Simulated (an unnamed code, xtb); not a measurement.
System: Si$_{2}$H$_{3}$, net charge 0, doublet state. It need not be the lowest isomer of its formula. SMILES: [SiH]=[SiH2]

Atoms: Si1, Si2, H3, H4, H5. Bonds: Si1-Si2, Si1-H3, Si2-H4, Si2-H5.

Optimised bond lengths (Å) and angles (degrees) at several levels: GFN-FF with xtb; PBE/def2-TZVP with the unnamed code; B3LYP-D3(BJ)/def2-TZVP with the unnamed code.

| coordinate | GFN-FF | PBE/def2-TZVP | B3LYP-D3(BJ)/def2-TZVP |
|---|---|---|---|
| Si1-Si2 | 2.243 | 2.280 | [?] |
| Si1-H3 | 1.426 | 1.536 | [?] |
| Si2-H4 | 1.438 | 1.504 | [?] |
| Si2-H5 | 1.438 | 1.502 | [?] |
| Si2-Si1-H3 | 94.8 | 89.7 | [?] |
| Si1-Si2-H4 | 120.7 | 126.4 | [?] |
| Si1-Si2-H5 | 119.1 | 123.5 | [?] |
| H4-Si2-H5 | 119.5 | 106.7 | [?] |

Q: What belongs in the gaps?

A: 
- Si1-Si2, B3LYP-D3(BJ)/def2-TZVP: 2.290
- Si1-H3, B3LYP-D3(BJ)/def2-TZVP: 1.523
- Si2-H4, B3LYP-D3(BJ)/def2-TZVP: 1.488
- Si2-H5, B3LYP-D3(BJ)/def2-TZVP: 1.487
- Si2-Si1-H3, B3LYP-D3(BJ)/def2-TZVP: 88.5
- Si1-Si2-H4, B3LYP-D3(BJ)/def2-TZVP: 128.7
- Si1-Si2-H5, B3LYP-D3(BJ)/def2-TZVP: 123.2
- H4-Si2-H5, B3LYP-D3(BJ)/def2-TZVP: 107.1
